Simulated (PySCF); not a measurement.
H3ClO2Si, singlet, geometry from GFN2-xTB.

Here is a job for PySCF.
```python
from pyscf import gto, scf, dft, tdscf

mol = gto.M(
    atom='''
Si    0.153545   -0.236696    0.476307
O    -0.818316   -1.515991    0.384265
O    -0.623876    0.909879    1.322555
Cl    0.594312    0.502025   -1.357202
H     1.347537   -0.738391    1.116573
H    -1.760624   -1.438360    0.252561
H    -0.302314    1.804976    1.380445
''',
    basis='6-31g',
    charge=0,
    spin=0,
    verbose=4,
)

mf = dft.RKS(mol)
mf.xc = 'camb3lyp'
mf.kernel()
td = mf.TDDFT()
td.nstates = 15
td.kernel()
td.analyze()
```

What number of basis functions does CAMB3LYP/6-31G, TDDFT (PySCF) give?

50

Estimate the lowest excitation energy found that CAMB3LYP/6-31G, TDDFT returns for this input.

8.62 eV

Predict the total energy from CAMB3LYP/6-31G, TDDFT.

-901.8612 Eh

Predict the six lowest of the 15 excitation energies from CAMB3LYP/6-31G, TDDFT.

8.62, 8.82, 8.96, 9.10, 9.42, 9.58 eV

Predict the HOMO energy from CAMB3LYP/6-31G, TDDFT.

-10.63 eV

What dipole moment does CAMB3LYP/6-31G, TDDFT give?

1.98 D

Roughly what does it cost on one core?

very roughly 40 core-seconds.
